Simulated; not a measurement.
Reactions of C₃H₆SSi, SMILES `C=C([SiH3])C=S`.

Isolated molecules relaxed with PBE0-D4/def2-TZVP; ΔE leaves out vibrations. CBS: MP2 limit from def2 TZ/QZ plus the TZ coupled-cluster correction, frozen cores. This one scheme is used for every species. Functionals use def2-TZVPP. One conformer a species, not always the lowest.

```
                                                           reaction  B2PLYP (kJ/mol)  MP2/CBS(def2) (kJ/mol)
                `C=C([SiH3])C=S` + `CCC` → `CC(C)[SiH3]` + `C=CC=S`               -2                      -1
        `C=C([SiH3])C=S` + `O[SiH2]F` → `F[SiH2]O[SiH3]` + `C=CC=S`             -125                    -116
`C=C([SiH3])C=S` + `C=C(O)[SiH3]` → `C=C([SiH3])OC=S` + `C=C[SiH3]`                7                      19
                                  `C=C([SiH3])C=S` → `C[SiH]1C=CS1`             -145                    -169
                                 `C=C([SiH3])C=S` → `[SiH3]C1C=CS1`               10                     -13
                             `C=C([SiH3])C=S` → `C=CC=S` + `[SiH2]`              212                     243
                                   `C=C([SiH3])C=S` → `CC#CS[SiH3]`              -20                     -30
                 `C=C([SiH3])C=S` + CH₃SH → `C=C([SiH3])SC` + `C=S`               29                      24
`C=C([SiH3])C=S` + `O[SiH](Cl)Cl` → `[SiH3]O[SiH](Cl)Cl` + `C=CC=S`             -124                    -118
```

**Question.** Give the CCSD(T)/CBS values in the same order. (Estimate.)

**Answer.** Computed: -2, -118, 16, -154, 0, 221, -14, 24, -119 kJ/mol.

Largest T1 diagnostic: 0.016, for `C=S`.

Wall times of runs on species here (3 to 14 atoms): PBE0-D4/def2-TZVPP single point (18 runs), 0.25 to 8.5 s each; PBE0-D4/def2-TZVP vibrational analysis (13 runs), 0.9 s to 3 min each. They ran on 2 to 4 threads of various AMD EPYC, Arm Neoverse and Intel Xeon processors (where recorded). Some hosts were shared, so the times are rough. The program was a development build.
